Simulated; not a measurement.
Species: Ds I. Configuration: [Rn] 5f14 6d9 7d1 (a chosen configuration; the ground configuration is not known).

Calculated with a radial shooting solver on a logarithmic mesh with Libxc functionals: Dirac Kohn-Sham, OLYP, spin-unpolarised, spherical densities, finite nucleus; open shells fill j = l - 1/2 first; Fermi nuclear charge, rms radius 6.05 fm (estimated from 0.836 A^(1/3) + 0.57 fm).

Energy parts (hartree):
| part | energy |
|---|---|
| total | -45074.4847 |
| kinetic | 63036.5577 |
| electron-nucleus | -123603.9593 |
| Hartree | 16183.5878 |
| exchange-correlation | -690.6709 |

Orbitals (lengths in bohr, moments of r in powers of bohr; r(max) is where P^2 peaks; r(90%) holds 90 % of the orbital's charge):
\begin{tabular}{lrrrrr}
orbital & occ. & eigenvalue (hartree) & r(max) & r(90%) & small-component weight \\ \hline
1s1/2 & 2 & -6694.921 & 0.005545 & 0.0193 & 1.96e-01 \\
2s1/2 & 2 & -1348.476 & 0.03589 & 0.0673 & 4.83e-02 \\
2p1/2 & 2 & -1313.283 & 0.02368 & 0.0569 & 4.89e-02 \\
2p3/2 & 4 & -953.8330 & 0.03533 & 0.0743 & 3.74e-02 \\
3s1/2 & 2 & -359.3683 & 0.1030 & 0.164 & 1.69e-02 \\
3p1/2 & 2 & -342.1060 & 0.09383 & 0.156 & 1.70e-02 \\
3p3/2 & 4 & -255.5664 & 0.1164 & 0.188 & 1.36e-02 \\
3d3/2 & 4 & -228.3537 & 0.08813 & 0.166 & 1.35e-02 \\
3d5/2 & 6 & -213.2031 & 0.09372 & 0.175 & 1.28e-02 \\
4s1/2 & 2 & -101.4485 & 0.2282 & 0.340 & 6.57e-03 \\
4p1/2 & 2 & -93.03217 & 0.2224 & 0.338 & 6.50e-03 \\
4p3/2 & 4 & -68.55293 & 0.2640 & 0.396 & 5.17e-03 \\
4d3/2 & 4 & -55.39411 & 0.2500 & 0.394 & 4.95e-03 \\
4d5/2 & 6 & -51.35773 & 0.2608 & 0.409 & 4.67e-03 \\
4f5/2 & 6 & -34.05191 & 0.2136 & 0.392 & 4.32e-03 \\
4f7/2 & 8 & -32.87260 & 0.2182 & 0.400 & 4.21e-03 \\
5s1/2 & 2 & -25.74434 & 0.4558 & 0.662 & 2.46e-03 \\
5p1/2 & 2 & -22.01948 & 0.4604 & 0.679 & 2.35e-03 \\
5p3/2 & 4 & -15.11423 & 0.5394 & 0.799 & 1.82e-03 \\
5d3/2 & 4 & -9.67491 & 0.5593 & 0.864 & 1.58e-03 \\
5d5/2 & 6 & -8.68579 & 0.5820 & 0.902 & 1.47e-03 \\
5f5/2 & 6 & -2.33885 & 0.6341 & 1.13 & 1.03e-03 \\
5f7/2 & 8 & -2.14092 & 0.6471 & 1.16 & 9.85e-04 \\
6s1/2 & 2 & -4.50727 & 0.9135 & 1.38 & 6.98e-04 \\
6p1/2 & 2 & -3.21210 & 0.9634 & 1.50 & 6.03e-04 \\
6p3/2 & 4 & -1.86707 & 1.164 & 1.86 & 3.99e-04 \\
6d3/2 & 4 & -0.45803 & 1.437 & 2.70 & 2.08e-04 \\
6d5/2 & 5 & -0.36370 & 1.531 & 2.96 & 1.76e-04 \\
7d3/2 & 1 & -0.02231 & 9.376 & 15.9 & 3.35e-06 \\
\end{tabular}

The highest occupied level is 7d3/2 at -0.607 eV. The electron density at the nucleus is 2.919e+07 e/bohr^3. Summed over all electrons, <r^2> = 196.0 bohr^2, which gives a Langevin (diamagnetic) susceptibility term of -155 x 10^-6 cm^3/mol.

Empty levels of this run are not shown, since the potential may be unsettled where no density lies.

Run time: the run behind this needed 0.55 s on one thread (processor not recorded).
